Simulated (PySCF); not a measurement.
## A small calculation by hand: oscillator strength and radiative lifetime

In(Cl)(OH)2(NH3) (ClH₅InNO₂), SMILES N.[In]([OH])([OH])[Cl] (of its parts, which are bonded in the computed structure), neutral, multiplicity 1.

Coordinates come from a B3LYP-D3(BJ)/def2-SVP optimisation. The structure was generated by enumeration; whether it is a known compound was not checked. The def2 effective core potentials stand for the cores of In; spin–orbit coupling is left out. The values are those of a single conformer.

TDDFT-PBE0/def2-SVPD in PySCF puts the first singlet state with f over 0.02 at 5.22 eV (vertical), with the transition dipole (0.067, 0.264, 0.292) in atomic units.

Problem. Find the oscillator strength, the wavelength and the radiative lifetime that this transition would have in vacuum if emission retraced absorption.

Solution. 
|μ|² = 0.1594 au, so |μ| = 1.01 D. ΔE = 5.22/27.211 = 0.1918 hartree. f = (2/3) ΔE |μ|² = 0.020 (the program prints 0.020).
λ = 1239.84/5.22 = 238 nm; ν = 42102 cm⁻¹.
Einstein's coefficient A = 0.6670 ν² f s⁻¹ (ν in cm⁻¹) = 2.4e7 s⁻¹, so τ = 1/A = 41 ns. This state is S1. The figure is the radiative limit of this one transition; relaxation, internal conversion, crossing to triplets and a medium change what is measured.
